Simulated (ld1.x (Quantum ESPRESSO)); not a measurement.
## Pseudopotential generation for W: RRKJ, PBE, scalar-relativistic.

| Quantity | Value |
| --- | --- |
| Element | tungsten |
| Generator | ld1.x (Quantum ESPRESSO) 7.5 |
| Type | norm-conserving RRKJ (Kleinman–Bylander form) |
| Functional | PBE |
| Relativity | scalar-relativistic |
| Frozen core | [Kr] 4d10 |
| Valence charge | 28 |
| Reference configuration | 4f14 5s2 5p6 5d4 6s1.75 6p0.25 |
| Partial waves | 5p (bound): rc 1.65 bohr; 5d (bound): rc 1.50 bohr; 4f (bound): rc 1.00 bohr; 5s (bound): rc 1.70 bohr |
| Local potential | the s channel |
| Core correction | none |
| rho0 | 0.02 |

Occupied shells without a wave of their own: 6p, 6s. They enter only through the test configuration that unscreens the potential.

All-electron outer shells of the reference configuration (PBE, scalar-relativistic, ld1.x):

```json
{"shell": "4p", "level (eV)": "-424.10", "outermost node (bohr)": "0.24", "outermost maximum (bohr)": "0.44"}
{"shell": "4d", "level (eV)": "-238.85", "outermost node (bohr)": "0.22", "outermost maximum (bohr)": "0.45"}
{"shell": "5s", "level (eV)": "-79.49", "outermost node (bohr)": "0.53", "outermost maximum (bohr)": "0.96"}
{"shell": "5p", "level (eV)": "-43.63", "outermost node (bohr)": "0.57", "outermost maximum (bohr)": "1.09"}
{"shell": "4f", "level (eV)": "-33.63", "outermost node (bohr)": "–", "outermost maximum (bohr)": "0.43"}
{"shell": "6s", "level (eV)": "-6.00", "outermost node (bohr)": "1.28", "outermost maximum (bohr)": "2.64"}
{"shell": "5d", "level (eV)": "-4.86", "outermost node (bohr)": "0.63", "outermost maximum (bohr)": "1.49"}
{"shell": "6p", "level (eV)": "-1.58", "outermost node (bohr)": "1.54", "outermost maximum (bohr)": "3.70"}
```

(1) Estimate the cutoffs (Ry, on a coarse ladder) from which the occupation-weighted sum of valence levels, in a spherical-Bessel basis at the reference potential, stays within 10 and 1 mRy of its value at 400 Ry.

(2) What does a ghost test show?

(3) Which valence shell sets the plane-wave cutoff?

(4) Tests: 4f14 5s2 5p6 5d4 6s2 6p0; 4f14 5s2 5p6 5d4 6s1 6p0; 4f14 5s2 5p6 5d4 6s0 6p0; 4f14 5s2 5p6 5d4 6s0 6p2; 4f14 5s1 5p6 5d4 6s2 6p0; 4f13 5s2 5p6 5d5 6s2 6p0; 4f13 5s2 5p6 5d4 6s2 6p0. Which has the largest error in its energy relative to the reference configuration, and how large is it?

## Answers

(1) over 300 Ry and over 300 Ry.

(2) No extra level below or beside the all-electron valence levels (p, d, f, s tested).

(3) 4f: its level needs 300 Ry to come within 1 mRy, against 70 Ry for 5s.

(4) 4f14 5s2 5p6 5d4 6s0 6p0, with -4569 meV (all-electron minus pseudo) on +23.47 eV.

The run behind this took 1.8 s (wall time) on one thread (processor not recorded).
